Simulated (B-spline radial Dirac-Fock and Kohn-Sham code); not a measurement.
## Form factor and incoherent scattering function of Ds⁷²⁺

System: the Ds⁷²⁺ ion in the configuration [Kr] 4d2 (predicted ground configuration).

Input of the calculation (task.json; shells as n, l, electrons):

```json
{"items": [{
  "Z": 110,
  "q": 72,
  "cfg": [[1, 0, 2], [2, 0, 2], [2, 1, 6], [3, 0, 2], [3, 1, 6], [3, 2, 10], [4, 0, 2], [4, 1, 6], [4, 2, 2]],
  "A": 282,
  "rrms": 6.0522,
  "do": ["scatter"],
  "s": [0.0, 0.05, 0.1, 0.15, 0.2, 0.25, 0.3, 0.35, 0.4, 0.45, 0.5, 0.6, 0.7, 0.8, 0.9, 1.0, 1.1, 1.2, 1.4, 1.6, 1.8, 2.0, 2.5, 3.0, 3.5, 4.0, 5.0, 6.0],
  "pz": [0, 0.1, 0.2, 0.3, 0.4, 0.5, 0.6, 0.8, 1.0, 1.2, 1.4, 1.6, 1.8, 2.0, 2.5, 3.0, 4.0, 5.0, 7.0, 10.0, 15.0, 20.0, 30.0, 40.0, 60.0, 100.0],
  "hv_scatter": [1000, 2000, 10000, 17479.3, 20000, 30000, 200000, 500000]
}]}
```

Launch: `python xray_run.py task.json out`

The computed values come from a B-spline atomic structure program: Dirac-Fock orbitals of the configuration average with a finite nucleus. f₀ is the Fourier transform of the spherical electron density, S the Waller-Hartree incoherent function, and s = sin θ/λ.

```csv
s (Å⁻¹),f₀,S
0,38.000,0.000
0.05,37.984,0.016
0.1,37.934,0.063
0.15,37.852,0.142
0.2,37.738,0.251
0.25,37.591,0.389
0.3,37.414,0.556
0.35,37.206,0.751
0.4,36.969,0.971
0.45,36.704,1.215
0.5,36.411,1.482
0.6,35.749,2.074
0.7,34.994,2.733
0.8,34.158,3.444
0.9,33.255,4.191
1,32.298,4.961
1.1,31.300,5.742
1.2,30.274,6.526
1.4,28.190,8.074
1.6,26.134,9.568
1.8,24.174,10.992
2,22.357,12.341
2.5,18.566,15.365
3,15.755,17.871
3.5,13.609,19.917
4,11.842,21.644
5,8.990,24.558
6,7.005,26.968
```

f₀ starts at the number of electrons, 38, and has fallen to half at s ≈ 2.44 Å⁻¹. The sum of ⟨r²⟩ over the electrons is 0.8956 bohr².
